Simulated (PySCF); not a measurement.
CrO4, charge -2, singlet, geometry from GFN2-xTB (such geometries of metal compounds can be far from the true shape).

The PySCF input:
```python
from pyscf import gto, scf

mol = gto.M(
    atom='''
Cr    0.000000    0.000000   -0.000000
O     1.119118    0.636211   -1.006299
O     0.749129   -0.805372    1.208309
O    -0.956229   -1.031680   -0.831319
O    -0.912019    1.200841    0.629310
''',
    basis='def2-svp',
    charge=-2,
    spin=0,
    verbose=3,
)

mf = scf.RHF(mol)
mf.kernel()
```

Question: What HOMO-LUMO gap does HF/def2-SVP (PySCF) give?

Answer: 10.14 eV. The LUMO of this bare dianion lies above zero, so it is unbound, and the gap depends strongly on the basis, which has no diffuse functions here.

Question: Estimate the Mulliken (on the basis functions themselves) charges in atom order that HF/def2-SVP returns for this input.

Answer: Cr1 1.33, O2 -0.83, O3 -0.83, O4 -0.83, O5 -0.83
